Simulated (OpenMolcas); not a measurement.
Ti3+ (d1) in a complex was computed by SS-CASPT2, IPEA 0.25 Eh, imaginary shift 0.1 Eh with the d shell active (OpenMolcas, ANO-RCC-VDZP on the metal). Its lowest spin-free states, and all those of the highest spin:

```
2S+1  Degeneracy  E (cm-1)
   2           1         0
   2           2      3760
   2           2     30820
```

Task: Is the site octahedral, tetrahedral or cube-like, axial, or of lower symmetry?

Result: The states with 2S+1 = 2 have orbital degeneracies 1, 2, 2. There are pairs but no triples, so the site is axial: not cubic, but with a proper or improper axis of order three or more. The run had Ti3+ with 6 ligands (cyanide (C-bound)) in trigonal prismatic coordination (D3h) at 2.05 Å, a polar angle of 55.5° against the regular 49.1°. A charge of +0.5 e stands 2.8 Å behind each ligand. Ligand basis ANO-RCC-VDZP.

Roots that are degenerate in the reference are averaged as groups; the widest CASPT2 spread within a group is 290 cm-1 (the 2-fold group of multiplicity 2 near 3760 cm-1 above the lowest state of its run). Shifts and gaps below about the spread of the groups concerned are not significant. Over all roots computed the reference weight is 0.56; a low but even weight reflects the number of correlated electrons. The least metal-like active orbital is 77 % on the metal (Löwdin) and no ligand orbital is active, so the numbers are rough. Ligand-to-metal charge-transfer states are missing. No π* orbital is active, which lowers the field, and the bond length is a model value, so 10Dq can be off either way by tens of per cent, and charge-transfer states below the high d-d states are missing. No measured value stands beside these numbers; the geometry is a model, was not optimised and need not be the one that this ion takes.

Timing: the OpenMolcas run behind this (13 atoms in its input) took 3.6 min on one thread of Arm Neoverse V1. Command: `OMP_NUM_THREADS=1 MOLCAS_MEM=2457 MOLCAS_PROJECT=a pymolcas a.inp > a.log`. The host was shared with other jobs.
